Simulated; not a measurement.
Reactions of C2H7BO2, SMILES `BC(O)CO`.

Calculated with an electronic-structure code (gas phase, PBE0-D4/def2-TZVP geometries, no zero-point term in ΔE). CCSD(T)/CBS is the MP2 limit (def2-TZVPP, def2-QZVPP) plus CCSD(T) − MP2 in def2-TZVPP, frozen cores. This one scheme is used for every species. Functionals use def2-TZVPP. B3LYP here is the variant with VWN-RPA as its local correlation; programs differ in this. For Ge outer-core shells are correlated without core-valence functions, which leaves a few kJ/mol of doubt a bond. Scalar relativity is left out up to krypton. One conformer a species, not always the lowest. Close contacts that the SMILES don't draw, and that count in the energies: O···B 1.68 Å in `BC(O)CO`; O···B 1.67 Å in `BC(O)CC`; O···B 1.70 Å in `BC(O)CF`.

```csv
reaction,CCSD(T)/CBS(def2) (kJ/mol)
`BC(O)CO` + H₂ → `OCCO` + BH₃,?
`BC(O)CO` → `OBCCO`,-221
`BC(O)CO` + `CNC` → `BN(C)C` + `OCCO`,?
`BC(O)CO` + `[NH2][GeH3]` → `B[NH][GeH3]` + `OCCO`,-142
`BC(O)CO` + CH₄ → `BC(O)CC` + H₂O,-38
`BC(O)CO` + CH₃SH → `BSC` + `OCCO`,-102
`BC(O)CO` + `NC(F)S` → `BNC(F)S` + `OCCO`,-133
`BC(O)CO` + NH₃ → `NC(O)CO` + BH₃,?
`BC(O)CO` → `CB(O)CO`,-253
`BC(O)CO` + `CF` → `BC(O)CF` + CH₃OH,17
```

(1) Fill in the missing values. (Estimate.)

Largest T1 diagnostic: 0.014, for `BSC`.

Results:

(1) The calculation gave: `BC(O)CO` + H₂ → `OCCO` + BH₃: -7.2 kJ/mol; `BC(O)CO` + `CNC` → `BN(C)C` + `OCCO`: -157.5 kJ/mol; `BC(O)CO` + NH₃ → `NC(O)CO` + BH₃: +49.8 kJ/mol.

Wall times of runs on species here (2 to 14 atoms): PBE0-D4/def2-TZVPP single point (22 runs), 0.05 to 6 s each; PBE0-D4/def2-TZVP relaxation (22 runs), 0.15 to 57 s each; MP2/def2-QZVPP single point (13 runs), 9 to 55 s each; PBE0-D4/def2-TZVP vibrational analysis (17 runs), 0.15 s to 5 min each. They ran on 2 to 4 threads of various AMD EPYC, Arm Neoverse and Intel Xeon processors (where recorded). Some hosts were shared, so the times are rough. The program was a development build.
